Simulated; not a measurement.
Results of a calculation; reference values are marked as such.
Trend from O to Po: ionisation energy by Delta-SCF between NIST ground configurations, and size. Code: a radial shooting solver on a logarithmic mesh with Libxc functionals. Model: scalar-relativistic Kohn-Sham, BLYP, spin-polarised, spherical densities, point nucleus; open shells are filled with parallel spins first (spin-orbit coupling, left out, can overturn this in heavy ions).

| species | configuration | configuration of the ion | IE (eV) | NIST (eV) | kind | outermost | <r> outermost (bohr) |
|---|---|---|---|---|---|---|---|
| O | [He] 2s2 2p4 | [He] 2s2 2p3 | 13.814 | 13.618 | exp. | 2p | 1.34 |
| S | [Ne] 3s2 3p4 | [Ne] 3s2 3p3 | 10.287 | 10.360 | exp. | 3p | 2.14 |
| Se | [Ar] 3d10 4s2 4p4 | [Ar] 3d10 4s2 4p3 | 9.627 | 9.752 | exp. | 4p | 2.36 |
| Te | [Kr] 4d10 5s2 5p4 | [Kr] 4d10 5s2 5p3 | 8.732 | 9.010 | exp. | 5p | 2.73 |
| Po | [Hg] 6p4 | [Hg] 6p3 | 8.321 | 8.418 | exp. | 6p | 2.88 |

Reference values: NIST Atomic Spectra Database (exp. = measured, semi-emp. = semi-empirical, theory = theoretical value adopted there). Open shells are spherical and high-spin; term and fine-structure splittings are not resolved. Spin-orbit splitting is averaged out at the scalar-relativistic level.

Cost: 10 timed runs behind this took 0.07 to 0.34 s of wall time each (median 0.21 s), on one thread (processor not recorded).
